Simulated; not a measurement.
Values are calculated unless marked as measured or tabulated.
Lr56+, configuration [Kr] 4d10 4f1.

Level of theory: scalar-relativistic Kohn-Sham, PBE, spin-polarised, spherical densities, finite nucleus; open shells are filled with parallel spins first (spin-orbit coupling, left out, can overturn this in heavy ions); Fermi nuclear charge, rms radius 5.95 fm (estimated from 0.836 A^(1/3) + 0.57 fm) (a radial shooting solver on a logarithmic mesh with Libxc functionals).

Energy parts (eV):
| part | energy |
|---|---|
| total | -957910.89 |
| kinetic | 1205129.29 |
| electron-nucleus | -2344441.09 |
| Hartree | 193872.22 |
| exchange-correlation | -12471.31 |

Orbitals (lengths in bohr, moments of r in powers of bohr; <r^-3> diverges for s and p1/2):
orbital  occ.  eigenvalue (eV)  <r^-3>       <r^4>
1s up       1        -156668.6       -   1.044e-07
1s down     1        -156668.6       -   1.044e-07
2s up       1        -33001.33       -  0.00001344
2s down     1        -33001.25       -  0.00001344
2p up       3        -26747.32   78130  0.00001402
2p down     3        -26747.24   78130  0.00001402
3s up       1        -10734.96       -   0.0004590
3s down     1        -10732.77       -   0.0004587
3p up       3        -9030.650   20210   0.0005968
3p down     3        -9028.191   20220   0.0005964
3d up       5        -7825.372    1992   0.0004619
3d down     5        -7823.457    1994   0.0004614
4s up       1        -4737.840       -    0.007193
4s down     1        -4734.787       -    0.007199
4p up       3        -4136.042    6622    0.009793
4p down     3        -4133.348    6615    0.009803
4d up       5        -3661.145   642.5     0.01044
4d down     5        -3658.423   641.6     0.01045
4f up       1        -3253.846   160.7    0.007691
4f down     0        -3250.393   160.6    0.007709
5s up       0        -2632.358       -     0.06390
5s down     0        -2631.014       -     0.06399
5p up       0        -2370.953    2790     0.08513
5p down     0        -2369.788    2787     0.08524

The highest occupied level is 4f up at -3253.8 eV. The density falls to 0.001 e/bohr^3 at r = 0.79 bohr. Spin moment in Bohr magnetons: 1. The electron density at the nucleus is 1.779e+07 e/bohr^3 (large components only). Summed over all electrons, <r^2> = 1.897 bohr^2, which gives a Langevin (diamagnetic) susceptibility term of -1.5 x 10^-6 cm^3/mol. For comparison, the ionisation energy in NIST's Atomic Spectra Database is 3250 eV (theoretical). In exact Kohn-Sham theory the highest level is minus the ionisation energy, but local and semilocal functionals leave it too shallow, through self-interaction and a potential that decays too fast; potentials with the right tail come closer.

Run time: the run behind this took 0.24 s of wall time on one thread (processor not recorded).
